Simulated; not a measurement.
Computed with an electronic-structure code on PBE0-D4/def2-TZVP structures; ΔE is electronic, products minus reactants. CCSD(T)/CBS is the MP2 limit (def2-TZVPP, def2-QZVPP) plus CCSD(T) − MP2 in def2-TZVPP, frozen cores. This one scheme is used for every species. DFT in def2-TZVPP. Each species was taken in one conformer, which may not be the lowest.

`BB(C)Cl` + acetic acid → `CB(Cl)OC(C)=O` + BH₃  (cleavage of the B–B bond)

```csv
level,ΔE (kJ/mol)
PBE-D4,-90.0
r2SCAN-D4,-102.1
PBE0-D4,-97.1
B2PLYP,-109.2
HF/def2-TZVPP,-120.6
SCS-MP2/def2-TZVPP,-118.1
HF/def2-QZVPP,-121.3
HF/CBS(def2),-121.4
```

Question: What does CCSD(T)/CBS give? (An estimate is asked.)

Answer: The calculation gave: -109.6 kJ/mol. The listed levels differ from it by 19.6, 7.5, 12.5, 0.4, -11.0, -8.5, -11.7, -11.8 kJ/mol.

Largest T1 diagnostic among the species: 0.015.

In def2-TZVPP, CCSD(T) changes the Hartree–Fock value by +7.6 kJ/mol (the triples alone add −0.3 kJ/mol) and MP2 changes it by +3.4 kJ/mol. The D4 term adds −6.1 kJ/mol with B3LYP and −3.8 kJ/mol with PBE0; it sums over pairs of atoms, weighted by their polarisabilities, and B3LYP, whose exchange is more repulsive, gets the larger term. From PBE to PBE0 (25 % exact exchange), in def2-TZVPP and without D4, ΔE moves by −7.4 kJ/mol.

B3LYP here is the variant with VWN-RPA as its local correlation; programs differ in this.

CCSD(T)/CBS has its own doubt, a few kJ/mol and more with outer-core shells, so smaller differences from it don't rank the levels.

Wall times of runs on species here (4 to 13 atoms): PBE-D4/def2-TZVPP single point (4 runs), 0.65 to 2.9 s each on 2 threads, plus one NVIDIA H100 GPU for one of the runs; PBE0-D4/def2-TZVP vibrational analysis (3 runs), 3.5 s to 2.2 min each on 2 threads. They ran on AMD EPYC 7R13 or Arm Neoverse V1 (where recorded). Some hosts and some GPUs were shared with other jobs. The program was a development build.
